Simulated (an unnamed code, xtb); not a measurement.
One start relaxed at several levels (xtb for GFN2-xTB, else the unnamed code in def2-SVP; the unnamed code runs restricted): [Al(Me)(OSi(OH)3)]+, ligands placed rigidly round Al1: bent 90.

```xyz
13

Al    -0.5909    -0.4753    -2.1169
C     -0.2355     1.4535    -2.0971
H      0.8377     1.6244    -2.2348
H     -0.5512     1.8666    -1.1318
H     -0.7928     1.9370    -2.9074
O     -0.1786    -0.5672    -0.5614
Si     0.1273    -0.8114     1.1285
O     -1.2522    -1.4970     1.5614
O      0.4593     0.6447     1.7077
O      1.3879    -1.7875     1.2240
H     -1.3054    -2.2267     2.1735
H     -0.1887     1.3139     1.9156
H      2.2829    -1.4749     1.3386
```
Charge +1, spin multiplicity 1.

Bonds are judged by distance (1.2 times the sum of covalent radii, 1.32 for bridging hydrogen, 1.5 where pieces are held stiffly; atoms across a flat four-ring of two O, N, S or halogen bridges, and doubly bridged s-block atoms, are not joined).

| level | first stationary point | lowering from it (kcal/mol) | final structure | point group | Al–C bonds (Å) | Al–O bonds (Å) | O–Si bonds (Å) | lowest mode (cm⁻¹) | rough cost (core-s, shared machine) |
|---|---|---|---|---|---|---|---|---|---|
| GFN2-xTB | not proven a minimum (small imaginary modes left: 14i cm⁻¹) | 0.0 | same bonds, linear | C3 | 1.961 | 1.612 | 1.598 to 1.747 | 14i | - |
| PBE | minimum | 0.0 | formed Al–O, centre planar with angles of 83°, 131° and 146° (bonds: 1 Al–C, 2 Al–O, 3 C–H, 3 H–O, 4 O–Si) | C1 | 1.916 | 1.748 to 1.873 | 1.626 to 1.827 | 39 | 600 |
| PBE0 | minimum | 0.0 | [?] | C1 | [?] | [?] | [?] | 37 | 1000 |

Q: Estimate the withheld PBE0 entries.

A: 
- PBE0, final structure: formed Al–O, centre planar with angles of 82°, 130° and 147° (bonds: 1 Al–C, 2 Al–O, 3 C–H, 3 H–O, 4 O–Si)
- PBE0, Al–C bonds (Å): 1.904
- PBE0, Al–O bonds (Å): 1.731 to 1.861
- PBE0, O–Si bonds (Å): 1.609 to 1.805
